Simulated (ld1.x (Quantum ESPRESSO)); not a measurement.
## Which change was made? (Cm, RRKJ)

ld1.x (Quantum ESPRESSO) 7.5 input, shortened:

```
&input
   title='Cm', zed=96., rel=1, dft='PBE', iswitch=3,
   config='[Rn] 5f7 6d1 7s1 7p0'
 /
 &inputp
   pseudotype=2, tm=.false., rho0=0.01, lloc=1,
   nlcc=.false.
 /
4
6S  1  0   2.00   0.00  2.30  2.30  0.0
6D  3  2   1.00   0.00  3.10  3.10  0.0
5F  4  3   7.00   0.00  1.50  1.50  0.0
6P  2  1   6.00   0.00  1.90  1.90  0.0
 &test
   configts(1)='5f7 6s2 6p6 6d1 7s1 7p0'
 /
```

Occupied shells without a wave of their own: 7s. They enter only through the test configuration that unscreens the potential.

Cutoffs, loose and tight: the cutoffs (Ry, on a coarse ladder) from which the occupation-weighted sum of valence levels, in a spherical-Bessel basis at the reference potential, stays within 10 and 1 mRy of its value at 400 Ry. They do not see the model core or the augmentation charge, which bear on the density cutoff. Test errors are all-electron minus pseudo excitation energies from the reference, over the configurations 5f7 6s2 6p6 6d1 7s2 7p0; 5f7 6s2 6p6 6d1 7s0 7p0; 5f7 6s2 6p6 6d0 7s0 7p0; 5f7 6s1 6p6 6d1 7s2 7p0; 5f7 6s2 6p6 6d2 7s0 7p0; 5f7 6s2 6p6 6d1.5 7s1.5 7p0; 5f7 6s2 6p5 6d1 7s2 7p0; variants that change the core or the reference have their own tests.

The base gives: outcome: generated, misses its reference levels by 0.35 eV; cutoff, loose: 90 Ry; cutoff, tight: 120 Ry; bound ghosts: none; largest test error (meV): -596.

Question: After one change the result is: outcome: generated, misses its reference levels by 0.18 eV; cutoff, loose: 90 Ry; cutoff, tight: 140 Ry; bound ghosts: none; largest test error (meV): -312. Which change was it?
A. wave 6s (bound): rc 2.30 bohr becomes 6s (bound): rc 2.90 bohr
B. wave 6s (bound): rc 2.30 bohr becomes 6s (bound): rc 1.50 bohr
C. wave 6s (bound): rc 2.30 bohr becomes 6s (bound): rc 2.34 bohr

Answer: B. The others give: wave 6s (bound): rc 2.30 bohr becomes 6s (bound): rc 2.90 bohr → outcome: generated, misses its reference levels by 0.34 eV; cutoff, loose: 90 Ry; cutoff, tight: 120 Ry; bound ghosts: none; largest test error (meV): +501 | wave 6s (bound): rc 2.30 bohr becomes 6s (bound): rc 2.34 bohr → outcome: generated, misses its reference levels by 0.32 eV; cutoff, loose: 90 Ry; cutoff, tight: 120 Ry; bound ghosts: none; largest test error (meV): -551.

Timing: 4 timed runs behind this took 2.8 to 4.3 s of wall time each, on one thread (processor not recorded).
